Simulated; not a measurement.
CH₆FNSn (`N[CH](F)[SnH3]`), relaxed with RKS PBE-D4/def2-SVP from a rough embedded geometry. The force threshold is 0.03 eV/Å; the program also tests the step.

The species carries charge 0 and has multiplicity 1. Sn takes the def2 core potential.

Start:

```xyz
10

N    -1.292    0.118    0.864
C    -0.369    0.720   -0.035
F     0.122    1.860    0.544
Sn    1.262   -0.646   -0.325
H    -2.125    0.817    0.993
H    -1.790   -0.708    0.347
H    -0.823    0.999   -0.976
H     2.421    0.094   -1.403
H     0.599   -2.145   -1.141
H     1.995   -1.109    1.132
```

| step | energy (eV) | largest force (eV/Å) | largest move (Å) |
| --- | --- | --- | --- |
| 1 | -11161.3192 | 2.738 | 0.000 |
| 2 | -11161.5196 | 1.169 | 0.142 |
| 3 | -11161.6152 | 0.363 | 0.097 |
| 4 (rejected) | -11161.6025 | 1.025 | 0.168 |
| 5 | -11161.6413 | 0.155 | 0.081 |
| 6 | -11161.6524 | 0.160 | 0.100 |
| 7 | -11161.6686 | 0.167 | 0.150 |
| 8 (rejected) | -11161.6418 | 1.673 | 0.196 |
| 9 | -11161.6831 | 0.180 | 0.098 |
| 10 | -11161.6978 | 0.405 | 0.097 |
| 11 | -11161.7048 | 1.092 | 0.145 |
| 12 | -11161.7441 | 0.934 | 0.200 |
| 13 | -11161.8300 | 0.717 | 0.200 |
| 14 | -11161.8324 | 1.648 | 0.168 |
| 15 | -11161.9178 | 0.396 | 0.131 |
| 16 | -11161.9255 | 0.324 | 0.111 |
| 17 | -11161.9319 | 0.173 | 0.111 |
| 18 | -11161.9321 | 0.426 | 0.160 |
| 19 | -11161.9439 | 0.343 | 0.094 |
| 20 (rejected) | -11161.9431 | 0.296 | 0.085 |
| 21 | -11161.9503 | 0.092 | 0.042 |
| 22 | -11161.9522 | 0.020 | 0.051 |
| 23 | -11161.9522 | 0.063 | 0.067 |
| 24 | -11161.9526 | 0.043 | 0.022 |
| 25 | -11161.9529 | 0.018 | 0.013 |

End:

```xyz
10

N    -1.463    0.053    0.624
C    -0.467    0.676   -0.154
F     0.086    1.851    0.434
Sn    1.214   -0.712   -0.484
H    -2.295    0.641    0.766
H    -1.122   -0.263    1.539
H    -0.902    0.995   -1.126
H     2.608    0.140   -1.046
H     0.790   -1.954   -1.610
H     1.550   -1.427    1.057
```

Hardware: 4 threads of an Arm Neoverse V2 on a shared host. Wall time 27 s, peak host memory 0.15 GiB.
